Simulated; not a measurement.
Reactions of CH8B2Si (`BBC[SiH3]`).

Calculated with an electronic-structure code (gas phase, PBE0-D4/def2-TZVP geometries, no zero-point term in ΔE). CBS: MP2 limit from def2 TZ/QZ plus the TZ coupled-cluster correction, frozen cores. This one scheme is used for every species. Functionals use def2-TZVPP. B3LYP here is the variant with VWN-RPA as its local correlation; programs differ in this. For Ge outer-core shells are correlated without core-valence functions, which leaves a few kJ/mol of doubt a bond. Scalar relativity is left out up to krypton. One conformer a species, not always the lowest. Close contacts that the SMILES don't draw, and that count in the energies: H···Al 1.98 Å in `[CH3][AlH][SiH2]S[SiH3]`.

```json
{"reaction": "`BBC[SiH3]` + `C=CC(F)F` → `BBC(F)C=C` + `FC[SiH3]`", "B3LYP-D4 (kcal/mol)": "19.6", "ωB97X-V (kcal/mol)": "20.8", "PBE0-D4 (kcal/mol)": "20.9", "ωB97M-V (kcal/mol)": "21.1"}
{"reaction": "`BBC[SiH3]` + `N=C(O)F` → `OBC[SiH3]` + `BC(=N)F`", "B3LYP-D4 (kcal/mol)": "-38.9", "ωB97X-V (kcal/mol)": "-37.2", "PBE0-D4 (kcal/mol)": "-35.6", "ωB97M-V (kcal/mol)": "-38.9"}
{"reaction": "`BBC[SiH3]` + `FB[SiH3]` → `BB` + `FB([SiH3])C[SiH3]`", "B3LYP-D4 (kcal/mol)": "-3.2", "ωB97X-V (kcal/mol)": "-3.1", "PBE0-D4 (kcal/mol)": "-3.0", "ωB97M-V (kcal/mol)": "-3.1"}
{"reaction": "`BBC[SiH3]` + `C=CF` → `C=CBC[SiH3]` + `BF`", "B3LYP-D4 (kcal/mol)": "-57.1", "ωB97X-V (kcal/mol)": "-55.8", "PBE0-D4 (kcal/mol)": "-55.2", "ωB97M-V (kcal/mol)": "-57.4"}
{"reaction": "`BBC[SiH3]` + `BC(=C)CC` → `BBCC` + `BC(=C)C[SiH3]`", "B3LYP-D4 (kcal/mol)": "5.1", "ωB97X-V (kcal/mol)": "5.5", "PBE0-D4 (kcal/mol)": "5.5", "ωB97M-V (kcal/mol)": "5.7"}
{"reaction": "`BBC[SiH3]` + `C[SiH]([SiH3])[NH][AlH2]` → `BB(C)C[SiH3]` + `[AlH2][NH][SiH2][SiH3]`", "B3LYP-D4 (kcal/mol)": "0.4", "ωB97X-V (kcal/mol)": "0.3", "PBE0-D4 (kcal/mol)": "0.3", "ωB97M-V (kcal/mol)": "0.6"}
{"reaction": "`BBC[SiH3]` + `C[N](C)[GeH3]` → `C[N]([SiH3])[GeH3]` + `BBCC`", "B3LYP-D4 (kcal/mol)": "-14.4", "ωB97X-V (kcal/mol)": "-14.2", "PBE0-D4 (kcal/mol)": "-13.2", "ωB97M-V (kcal/mol)": "-14.3"}
{"reaction": "`BBC[SiH3]` + `[CH3][AlH][SiH2]S` → `[CH3][AlH][SiH2]S[SiH3]` + `BBC`", "B3LYP-D4 (kcal/mol)": "-15.9", "ωB97X-V (kcal/mol)": "-15.8", "PBE0-D4 (kcal/mol)": "-18.0", "ωB97M-V (kcal/mol)": "-16.6"}
{"reaction": "`BBC[SiH3]` + `OBCO` → `OCBO[SiH3]` + `BBC`", "B3LYP-D4 (kcal/mol)": "-15.7", "ωB97X-V (kcal/mol)": "-15.0", "PBE0-D4 (kcal/mol)": "-12.3", "ωB97M-V (kcal/mol)": "-14.5"}
{"reaction": "`BBC[SiH3]` + `OB1CO1` → `BOB1CO1` + `BC[SiH3]`", "B3LYP-D4 (kcal/mol)": "-29.8", "ωB97X-V (kcal/mol)": "-29.3", "PBE0-D4 (kcal/mol)": "-27.0", "ωB97M-V (kcal/mol)": "-30.0"}
```

Give the CCSD(T)/CBS values in the same order. (Best estimate.)

The program gave: 21.1, -40.8, -2.6, -59.5, 6.0, 0.3, -14.6, -16.3, -14.9, -30.2 kcal/mol.

Largest T1 diagnostic: 0.015, for `BOB1CO1`.

Wall-clock times of runs on species here (4 to 15 atoms): PBE0-D4/def2-TZVPP single point (29 runs), 0.3 to 20 s each on 2 to 4 threads, plus one NVIDIA H100 GPU for one of the runs; B3LYP-D4/def2-TZVPP single point (29 runs), 0.45 to 22 s each on 2 to 4 threads, plus one NVIDIA H100 GPU for one of the runs; B97M-V/def2-TZVPP single point (21 runs), 1.1 to 23 s each on 2 to 4 threads; wB97M-V/def2-TZVPP single point (29 runs), 1.1 to 39 s each on 2 to 4 threads, plus one NVIDIA H100 GPU for one of the runs; CCSD(T)/def2-TZVPP single point (29 runs), 0.8 s to 14 min each on 2 to 4 threads, plus one NVIDIA H100 GPU for one of the runs; PBE0-D4/def2-TZVP vibrational analysis (21 runs), 2.1 s to 9.5 min each on 2 to 4 threads. They ran on various AMD EPYC, Arm Neoverse and Intel Xeon processors (where recorded). Some hosts and some GPUs were shared, and the program was a development build.
